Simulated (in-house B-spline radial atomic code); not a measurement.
Radial electron density of Lr III (Lr2+), [Rn] 5f14 7s1. Method: Dirac-Kohn-Sham LDA VWN5, spherical fractional occupations, Fermi nucleus of rms radius 5.94651 fm. Calculated with a B-spline radial code for spherical atoms.

Columns: r (bohr), 4πr²n(r) (electrons per bohr), bar.

```
0.000194    5.064 #
0.000245    7.126 ##
0.000309    9.874 ##
0.000389    13.48 ###
 0.00049    18.24 ####
0.000618    24.46 #####
 0.00078    32.51 #######
0.000983    42.63 #########
 0.00124    55.24 ############
 0.00156     70.3 ###############
 0.00197    88.17 ###################
 0.00248    107.8 #######################
 0.00313    128.4 ############################
 0.00395    147.8 ################################
 0.00497      163 ###################################
 0.00627    171.5 #####################################
 0.00791    171.2 #####################################
 0.00997      163 ###################################
  0.0126    152.3 #################################
  0.0158    148.2 ################################
    0.02    158.4 ##################################
  0.0252    181.3 #######################################
  0.0317    201.7 ###########################################
    0.04    201.2 ###########################################
  0.0504    180.1 #######################################
  0.0636    167.8 ####################################
  0.0802    186.2 ########################################
   0.101    204.4 ############################################
   0.127    179.3 #######################################
   0.161    139.2 ##############################
   0.202    143.1 ###############################
   0.255    153.4 #################################
   0.322    113.2 ########################
   0.406    66.95 ##############
   0.512    57.03 ############
   0.645    54.03 ############
   0.813    40.06 #########
    1.02    26.32 ######
    1.29    16.02 ###
    1.63    8.281 ##
    2.05    3.507 #
    2.59    1.316 
    3.26   0.5221 
    4.11   0.1805 
    5.19  0.03874 
    6.54 0.004184 
    8.24 0.0001883 
    10.4 2.805e-06
```

On this grid the curve has 4 maxima, near 0.00627, 0.0317, 0.101, 0.255 bohr.

The 7s1/2 radial function P(r) = rR(r), positive near the nucleus, with its small component Q(r) (sign convention: Q ≈ (P' + κP/r)/2c):

```csv
r (bohr),P,Q
0.000194,0.01306,-0.00479
0.000309,0.01793,-0.00736
0.00049,0.02405,-0.01048
0.00078,0.03164,-0.01438
0.00124,0.04043,-0.01909
0.00197,0.0494,-0.02447
0.00313,0.05593,-0.02994
0.00497,0.05482,-0.03402
0.00791,0.03789,-0.03398
0.0126,-0.002111,-0.0261
0.02,-0.0567,-0.008709
0.0317,-0.08154,0.01209
0.0504,-0.01092,0.01913
0.0802,0.1071,0.001253
0.127,0.03158,-0.01395
0.202,-0.1567,0.001638
0.322,0.07297,0.008214
0.512,0.165,-0.005993
0.813,-0.2943,-0.001698
1.29,-0.1142,0.004116
2.05,0.5505,0.000865
3.26,0.6132,-0.001458
5.19,0.1949,-0.0006752
8.24,0.01371,-5.338e-05
```

The calculation behind this took 3.1 s (wall time) on one thread (processor not recorded).
